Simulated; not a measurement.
Isolated molecules relaxed with PBE0-D4/def2-TZVP; ΔE leaves out vibrations. CCSD(T)/CBS adds triple-zeta CCSD(T) − MP2 to the extrapolated MP2 energy (def2 sets, frozen cores). This one scheme is used for every species. Elements past krypton have def2 core potentials. For W outer-core shells are correlated without core-valence functions, which leaves a few kJ/mol of doubt a bond. One conformer a species, not always the lowest.

Reaction (formal exchange of groups at a W–N bond): `[NH2][W](=[O])(=[S])[Cl]` + CH₄ → `[CH3][W](=[O])(=[S])[Cl]` + NH₃

`[NH2][W](=[O])(=[S])[Cl]`:

Cartesian coordinates in Å:
```
N 0.418 -0.273 -1.115
W -0.171 0.167 0.658
O 1.127 0.924 1.443
S -1.838 1.487 0.503
Cl -0.754 -1.703 1.804
H -0.177 -0.269 -1.930
H 1.396 -0.332 -1.364
```

CH₄:

```xyz
5

C     0.000    0.000    0.000
H    -0.495   -0.102    0.965
H     0.604   -0.886   -0.194
H     0.641    0.881    0.012
H    -0.750    0.107   -0.783
```

`[CH3][W](=[O])(=[S])[Cl]`:

Cartesian coordinates in Å:
```
C 0.202 -1.106 -0.090
W -0.130 0.958 0.014
O 0.605 1.558 -1.385
S -2.236 1.177 -0.148
Cl 0.739 1.818 1.914
H 1.285 -1.272 -0.047
H -0.182 -1.538 -1.016
H -0.284 -1.595 0.758
```

NH₃:

Cartesian coordinates in Å:
```
N -0.077 0.212 0.169
H 0.597 -0.397 0.616
H -0.867 -0.363 -0.097
H 0.348 0.548 -0.687
```

```tsv
level	ΔE (eV)
MP2/def2-QZVPP	0.96
MP2/CBS(def2)	0.96
```

Problem. What does CCSD(T)/CBS give? (Estimate.)

Solution. The program gave: +0.95 eV. The listed levels differ from it by 0.01, 0.01 eV.

Problem. What do rigid-rotor, harmonic-oscillator terms from PBE0-D4/def2-TZVP frequencies (298.15 K, 1 bar) make of the CCSD(T)/CBS value? (Estimate.)

Solution. Computed: ΔZPE = -0.02 eV, ΔH = +0.94 eV, ΔS = 16 J/(mol·K), ΔG = +0.89 eV.

Largest T1 diagnostic among the species: 0.023, so the coupled-cluster value is less sure than usual.

In def2-TZVPP, CCSD(T) changes the Hartree–Fock value by −0.06 eV (the triples alone add +0.01 eV) and MP2 changes it by −0.05 eV. Leaving LDA and LC-ωPBE aside and taking each functional with its dispersion term where it has one, the values, not all of them listed here, spread over 0.08 eV, from PBE-QIDH to CAM-B3LYP-D4. At CCSD(T), def2-SVP lies +0.10 eV from the extrapolated value and def2-TZVPP +0.01 eV.

CCSD(T)/CBS has its own doubt, a few kJ/mol and more with outer-core shells, so smaller differences from it don't rank the levels.

Wall-clock times of runs on species here (4 to 8 atoms): PBE0-D4/def2-TZVPP single point (4 runs), 0.25 to 4.1 s each on 2 to 4 threads; B3LYP-D4/def2-TZVPP single point (4 runs), 0.4 to 6 s each on 2 to 4 threads; CCSD(T)/def2-SVP single point (4 runs), 0.2 to 11 s each on 2 to 4 threads; CCSD(T)/def2-QZVPP single point (2 runs), 4.8 to 10 s each on 2 threads; MP2/def2-QZVPP single point (2 runs), 18 to 23 s each on 4 threads; CCSD(T)/def2-TZVPP single point (4 runs), 0.55 s to 4.6 min each on 2 to 4 threads. They ran on various AMD EPYC and Arm Neoverse processors (where recorded). Some hosts were shared, and the program was a development build.
